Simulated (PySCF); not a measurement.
Intended: C2H7N, charge +1, doublet, geometry from GFN2-xTB (a state made from the parent by changing its charge; the spin is typed, not shown lowest), WB97X/cc-pVDZ (PySCF).

Input for PySCF:
```python
from pyscf import gto, scf, dft

mol = gto.M(
    atom='''
C     1.213453    0.277616    0.174307
N     0.037519   -0.262762   -0.350024
C    -1.247840   -0.036785    0.146503
H     1.928698   -0.517799    0.437967
H     1.016826    0.902353    1.044841
H     1.752014    0.863094   -0.588574
H     0.124353   -0.870907   -1.160131
H    -1.734531   -0.985537    0.425469
H    -1.907264    0.367684   -0.637934
H    -1.236404    0.635461    1.003675
''',
    basis='cc-pvdz',
    charge=1,
    spin=1,
    verbose=5,
)

mf = dft.UKS(mol)
mf.xc = 'wb97x'
mf.disp = 'd3-bj'
mf.kernel()
mf.analyze()
```

The log (banner, timings and long lists left out):

```
SCF max_cycles = 50
direct_scf = True
direct_scf_tol = 1e-13
number electrons alpha = 13  beta = 12
XC library pyscf.dft.libxc version 7.1.2
    S. Lehtola, C. Steigemann, M. J. T. Oliveira, and M. A. L. Marques,  SoftwareX 7, 1–5 (2018)
XC functionals = wb97x
    J.-D. Chai and M. Head-Gordon,  J. Chem. Phys. 128, 084106 (2008)
radial grids:
    Treutler-Ahlrichs [JCP 102, 346 (1995); DOI:10.1063/1.469408] (M4) radial grids

becke partition: Becke, JCP 88, 2547 (1988); DOI:10.1063/1.454033
pruning grids: <function nwchem_prune>
grids dens level: 3
symmetrized grids: False
atomic radii adjust function: <function treutler_atomic_radii_adjust>
small_rho_cutoff = 0
Set gradient conv threshold to 3.16228e-05
atom C rad-grids = 75, ang-grids = [ 50  50  50  50  50  50  50  50  50  50  50  50  50  50  50  50  50  50
  50  50  50  50  86  86  86  86  86  86  86  86  86  86 266 266 266 266
 266 266 302 302 302 302 302 302 302 302 302 302 302 302 302 302 302 302
 302 302 302 302 266 266 266 266 266 266 266 266 266 266 266 266 266 266
 266 266 266]
atom N rad-grids = 75, ang-grids = [ 50  50  50  50  50  50  50  50  50  50  50  50  50  50  50  50  50  50
  50  50  50  50  50  86  86  86  86  86  86  86  86  86  86 266 266 266
 266 266 266 266 302 302 302 302 302 302 302 302 302 302 302 302 302 302
 302 302 302 302 302 302 266 266 266 266 266 266 266 266 266 266 266 266
 266 266 266]
atom H rad-grids = 50, ang-grids = [ 50  50  50  50  50  50  50  50  50  50  50  50  50  50  50  86  86  86
  86 266 266 266 266 266 302 302 302 302 302 302 302 302 302 302 302 302
 302 266 266 266 266 266 266 266 266 266 266 266 266 266]
tot_boxes 2160, boxes in each direction [13 10 10]
Padding 6 grids
tot grids = 110800
nelec by numeric integration = [12.99632608 12.99632608]
E1 = -347.38459201951156  E2 = 126.79791375885844  Ecoul = 147.1833554533823  Exc = -20.38544169452385
Traceback (most recent call last):
  File "input.py", line 25, in <module>
  File "<string>", line 2, in kernel
  File "site-packages/pyscf/scf/hf.py", line 2099, in scf
  File "site-packages/pyscf/scf/hf.py", line 133, in kernel
  File "site-packages/pyscf/scf/hf.py", line 311, in energy_tot
  File "site-packages/pyscf/scf/dispersion.py", line 256, in check_disp
ValueError: Unknown dispersion version d3-bj.
```

Problem. Find the mistake and give the fix.

Solution. The dispersion key is misspelt. The program stops before any SCF cycle: `ValueError: Unknown dispersion version d3-bj.`. Mend: drop it, as the mended run does, or spell it d3bj.
```diff
 mf.xc = 'wb97x'
-mf.disp = 'd3-bj'
 mf.kernel()
```
The mended run converges to -134.82950 Eh.
